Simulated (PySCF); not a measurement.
Core levels of `C(B(C)C)[SeH]`, C3H9BSe

Molfile (atoms numbered from 1):
```
C3H9BSe
     RDKit          3D

 14 13  0  0  0  0  0  0  0  0999 V2000
   -1.4388   -1.0947   -0.0398 C   0  0  0  0  0  0  0  0  0  0  0  0
   -0.3209   -0.0351    0.2777 B   0  0  0  0  0  0  0  0  0  0  0  0
   -0.6835    1.4720    0.5183 C   0  0  0  0  0  0  0  0  0  0  0  0
    1.1742   -0.5395    0.3385 C   0  0  0  0  0  0  0  0  0  0  0  0
    2.5097    0.8379    0.7000 Se  0  0  0  0  0  2  0  0  0  0  0  0
   -2.1981   -1.0777    0.7624 H   0  0  0  0  0  0  0  0  0  0  0  0
   -1.9814   -0.7808   -0.9498 H   0  0  0  0  0  0  0  0  0  0  0  0
   -1.0948   -2.1300   -0.1777 H   0  0  0  0  0  0  0  0  0  0  0  0
   -1.7561    1.7076    0.4711 H   0  0  0  0  0  0  0  0  0  0  0  0
   -0.2875    1.8059    1.4945 H   0  0  0  0  0  0  0  0  0  0  0  0
   -0.1529    2.0922   -0.2280 H   0  0  0  0  0  0  0  0  0  0  0  0
    1.4062   -1.0418   -0.6162 H   0  0  0  0  0  0  0  0  0  0  0  0
    1.2277   -1.3231    1.1145 H   0  0  0  0  0  0  0  0  0  0  0  0
    3.6745   -0.0592    0.6289 H   0  0  0  0  0  0  0  0  0  0  0  0
  1  2  1  0
  2  3  1  0
  2  4  1  0
  4  5  1  0
  1  6  1  0
  1  7  1  0
  1  8  1  0
  3  9  1  0
  3 10  1  0
  3 11  1  0
  4 12  1  0
  4 13  1  0
  5 14  1  0
M  END
```

[PySCF 2.14.0: core levels; PBE0/pcJ-1 (dyall-v2z on Se), gas phase, Gaussian nuclear model, structure from PBE0-D3(BJ)/def2-SVP]

Spinor energies are not binding energies: they lack relaxation and carry the functional's self-interaction error, while the splittings of deep shells compare well with spectra.

**Question.** List the spinor energies −ε of Se5 between 25 eV and 9 keV with their spin–orbit splittings (spin–orbit X2C-1e with SNSO screening).

**Answer.** 
| shell | −ε (eV) | splitting (eV) |
| --- | --- | --- |
| 2s | 1626.9 |  |
| 2p1/2 | 1457.6 | 41.62 |
| 2p3/2 | 1416.0 |  |
| 3s | 221.45 |  |
| 3p1/2 | 163.18 | 5.97 |
| 3p3/2 | 157.21 |  |
| 3d3/2 | 56.79 | 0.90 |
| 3d5/2 | 55.89 |  |

**Question.** What binding energies does ΔSCF with one localised hole give?

**Answer.** 
| atom | line | binding energy (eV) | −ε less binding energy (eV) | partner line (eV) |
| --- | --- | --- | --- | --- |
| Se5 | 3d5/2 | 61.10 | -5.21 | 3d3/2 62.00 |

−ε falls short of the binding energy where the functional's self-interaction lifts the orbital by more than relaxation lowers the ion. The partner line adds the orbital splitting. Absolute values are off by a few eV, shifts between compounds are better.

Cost: the PySCF run behind this (14 atoms in its input) took 1.8 min on one thread of Arm Neoverse V2, with a peak memory of 1.4 GiB. The host was shared with other jobs.
